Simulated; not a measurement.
Reactions of C2H7FSn (`FC[CH2][SnH3]`).

Isolated molecules relaxed with PBE0-D4/def2-TZVP; ΔE leaves out vibrations. CBS: MP2 limit from def2 TZ/QZ plus the TZ coupled-cluster correction, frozen cores. This one scheme is used for every species. Functionals use def2-TZVPP. B3LYP here is the variant with VWN-RPA as its local correlation; programs differ in this. Triplets are unrestricted, without spin–orbit coupling. Elements past krypton have def2 core potentials. For Sn outer-core shells are correlated without core-valence functions, which leaves a few kJ/mol of doubt a bond. One conformer a species, not always the lowest.

| reaction | CCSD(T)/CBS(def2) (kcal/mol) |
| --- | --- |
| `FC[CH2][SnH3]` + H₂S → `SC[CH2][SnH3]` + H–F | ? |
| `FC[CH2][SnH3]` → `C[CH2][SnH2][F]` | -33.7 |
| `FC[CH2][SnH3]` + `OC(F)(F)F` → `FC(F)(F)[O][SnH3]` + `CCF` | -14.9 |
| `FC[CH2][SnH3]` → `F[CH2][SnH3]` + `[CH2]` (triplet) | 112.2 |
| `FC[CH2][SnH3]` + `C=N` → `C=NCF` + `[CH3][SnH3]` | -1.8 |
| `FC[CH2][SnH3]` + `O[SiH2]O` → `O[SiH2]OCF` + `[CH3][SnH3]` | 5.6 |
| `FC[CH2][SnH3]` + HCl → `Cl[CH2][SnH3]` + `CF` | 11.3 |
| `FC[CH2][SnH3]` + H₂ → `C[CH2][SnH3]` + H–F | ? |
| `FC[CH2][SnH3]` + `CSS` → `CS[S][SnH3]` + `CCF` | -20.2 |
| `FC[CH2][SnH3]` + `C#CN` → `C#C[NH][SnH3]` + `CCF` | ? |

Q: Fill in the missing values. (An estimate is asked.)

A: The calculation gave: `FC[CH2][SnH3]` + H₂S → `SC[CH2][SnH3]` + H–F: -7.1 kcal/mol; `FC[CH2][SnH3]` + H₂ → `C[CH2][SnH3]` + H–F: -23.0 kcal/mol; `FC[CH2][SnH3]` + `C#CN` → `C#C[NH][SnH3]` + `CCF`: -6.5 kcal/mol.

Largest T1 diagnostic: 0.014, for `C#C[NH][SnH3]`.

Wall times of runs on species here (2 to 12 atoms): PBE0-D4/def2-TZVPP single point (24 runs), 0.05 to 4.4 s each; PBE0-D4/def2-TZVP relaxation (24 runs), 0.15 s to 2.8 min each; CCSD(T)/def2-TZVPP single point (24 runs), 0.1 s to 6.6 min each; PBE0-D4/def2-TZVP vibrational analysis (22 runs), 0.15 s to 2.9 min each. They ran on 2 to 4 threads of various AMD EPYC, Arm Neoverse and Intel Xeon processors (where recorded). Some hosts were shared, so the times are rough. The program was a development build.
